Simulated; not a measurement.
Results of a calculation; reference values are marked as such.
Pt4+, 74 electrons, occupied as [Kr] 4d10 4f14 5s2 5p5 5d6 6d1 (not the ground configuration).

Code: a radial shooting solver on a logarithmic mesh with Libxc functionals. Model: Dirac Kohn-Sham, BLYP, spin-unpolarised, spherical densities, finite nucleus; open shells are shared between the two j in proportion to 2j + 1; Fermi nuclear charge, rms radius 5.427 fm.

Energy parts (eV):
part                       energy
total                  -501688.20
kinetic                 573669.84
electron-nucleus      -1256592.84
Hartree                 190918.79
exchange-correlation     -9683.99

Orbitals (lengths in bohr, moments of r in powers of bohr; <r^-3> diverges for s and p1/2):
[
 {"orbital": "1s1/2", "occ.": "2", "eigenvalue (eV)": "-78343.82", "<r^-3>": "-", "small-component weight": "8.75e-02"},
 {"orbital": "2s1/2", "occ.": "2", "eigenvalue (eV)": "-13805.45", "<r^-3>": "-", "small-component weight": "2.00e-02"},
 {"orbital": "2p1/2", "occ.": "2", "eigenvalue (eV)": "-13238.97", "<r^-3>": "-", "small-component weight": "2.01e-02"},
 {"orbital": "2p3/2", "occ.": "4", "eigenvalue (eV)": "-11509.53", "<r^-3>": "19620", "small-component weight": "1.79e-02"},
 {"orbital": "3s1/2", "occ.": "2", "eigenvalue (eV)": "-3290.258", "<r^-3>": "-", "small-component weight": "6.66e-03"},
 {"orbital": "3p1/2", "occ.": "2", "eigenvalue (eV)": "-3034.969", "<r^-3>": "-", "small-component weight": "6.61e-03"},
 {"orbital": "3p3/2", "occ.": "4", "eigenvalue (eV)": "-2654.806", "<r^-3>": "4537", "small-component weight": "5.98e-03"},
 {"orbital": "3d3/2", "occ.": "4", "eigenvalue (eV)": "-2228.013", "<r^-3>": "790.9", "small-component weight": "5.87e-03"},
 {"orbital": "3d5/2", "occ.": "6", "eigenvalue (eV)": "-2146.053", "<r^-3>": "659.4", "small-component weight": "5.69e-03"},
 {"orbital": "4s1/2", "occ.": "2", "eigenvalue (eV)": "-755.7883", "<r^-3>": "-", "small-component weight": "2.24e-03"},
 {"orbital": "4p1/2", "occ.": "2", "eigenvalue (eV)": "-647.3068", "<r^-3>": "-", "small-component weight": "2.15e-03"},
 {"orbital": "4p3/2", "occ.": "4", "eigenvalue (eV)": "-556.7097", "<r^-3>": "1084", "small-component weight": "1.91e-03"},
 {"orbital": "4d3/2", "occ.": "4", "eigenvalue (eV)": "-378.6177", "<r^-3>": "168.7", "small-component weight": "1.71e-03"},
 {"orbital": "4d5/2", "occ.": "6", "eigenvalue (eV)": "-361.7617", "<r^-3>": "137.5", "small-component weight": "1.65e-03"},
 {"orbital": "5s1/2", "occ.": "2", "eigenvalue (eV)": "-161.9403", "<r^-3>": "-", "small-component weight": "5.69e-04"},
 {"orbital": "4f5/2", "occ.": "6", "eigenvalue (eV)": "-134.1082", "<r^-3>": "28.09", "small-component weight": "1.27e-03"},
 {"orbital": "4f7/2", "occ.": "8", "eigenvalue (eV)": "-130.6343", "<r^-3>": "26.71", "small-component weight": "1.25e-03"},
 {"orbital": "5p1/2", "occ.": "1.66667", "eigenvalue (eV)": "-126.5664", "<r^-3>": "-", "small-component weight": "4.93e-04"},
 {"orbital": "5p3/2", "occ.": "3.33333", "eigenvalue (eV)": "-110.6215", "<r^-3>": "189.2", "small-component weight": "4.26e-04"},
 {"orbital": "5d3/2", "occ.": "2.4", "eigenvalue (eV)": "-61.2949", "<r^-3>": "19.95", "small-component weight": "2.76e-04"},
 {"orbital": "5d5/2", "occ.": "3.6", "eigenvalue (eV)": "-59.3372", "<r^-3>": "16.10", "small-component weight": "2.63e-04"},
 {"orbital": "6d3/2", "occ.": "0.4", "eigenvalue (eV)": "-23.7583", "<r^-3>": "3.672", "small-component weight": "6.21e-05"},
 {"orbital": "6d5/2", "occ.": "0.6", "eigenvalue (eV)": "-23.3927", "<r^-3>": "3.052", "small-component weight": "6.08e-05"}
]

The highest occupied level is 6d5/2 at -23.393 eV. The density falls to 0.001 e/bohr^3 at r = 4.30 bohr. Summed over all electrons, <r^2> = 43.81 bohr^2, which gives a Langevin (diamagnetic) susceptibility term of -34.7 x 10^-6 cm^3/mol.

The run behind this took 0.25 s (wall time) on one thread (processor not recorded).
